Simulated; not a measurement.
Reaction (ligand exchange at a Ga–C bond): `O[CH2][GaH2]` + `OCC(F)(F)F` → `FC(F)(F)C[O][GaH2]` + CH₃OH

Computed with an electronic-structure code on PBE0-D4/def2-TZVP structures; ΔE is electronic, products minus reactants. CBS: MP2 limit from def2 TZ/QZ plus the TZ coupled-cluster correction, frozen cores. This one scheme is used for every species. Functionals use def2-TZVPP. For Ga outer-core shells are correlated without core-valence functions, which leaves a few kJ/mol of doubt a bond. Scalar relativity is left out up to krypton. One conformer a species, not always the lowest.

| level | ΔE (kcal/mol) |
| --- | --- |
| PBE-D4 | -24.5 |
| r2SCAN0-D4 | -25.8 |
| CAM-B3LYP-D4 | -26.5 |
| BLYP | -25.5 |
| BHLYP | -26.1 |
| CCSD(T)/def2-SVP | -28.8 |
| SCS-MP2/def2-TZVPP | -26.7 |
| CCSD/CBS(def2) | -25.2 |

Problem. What does CCSD(T)/CBS give? (Best estimate.)

Solution. Computed: -25.4 kcal/mol. The listed levels differ from it by 0.9, -0.4, -1.1, -0.1, -0.7, -3.4, -1.3, 0.2 kcal/mol.

Largest T1 diagnostic among the species: 0.014.

The D4 term adds −0.9 kcal/mol with B3LYP and −0.5 kcal/mol with PBE0; it sums over pairs of atoms, weighted by their polarisabilities, and B3LYP, whose exchange is more repulsive, gets the larger term. Leaving LDA and LC-ωPBE aside and taking each functional with its dispersion term where it has one, the values, not all of them listed here, spread over 2.9 kcal/mol, from B97M-V to HSE06-D4.

B3LYP here is the variant with VWN-RPA as its local correlation; programs differ in this.

CCSD(T)/CBS has its own doubt, a few kJ/mol and more with outer-core shells, so smaller differences from it don't rank the levels.

Wall times of runs on species here (6 to 11 atoms): PBE-D4/def2-TZVPP single point (4 runs), 0.75 to 3.3 s each; CAM-B3LYP-D4/def2-TZVPP single point (4 runs), 0.95 to 5 s each; B97M-V/def2-TZVPP single point (4 runs), 2 to 14 s each; PBE0-D4/def2-TZVP vibrational analysis (4 runs), 29 s to 4.6 min each. They ran on 2 to 4 threads of various AMD EPYC, Arm Neoverse and Intel Xeon processors (where recorded). Some hosts were shared, and the program was a development build.
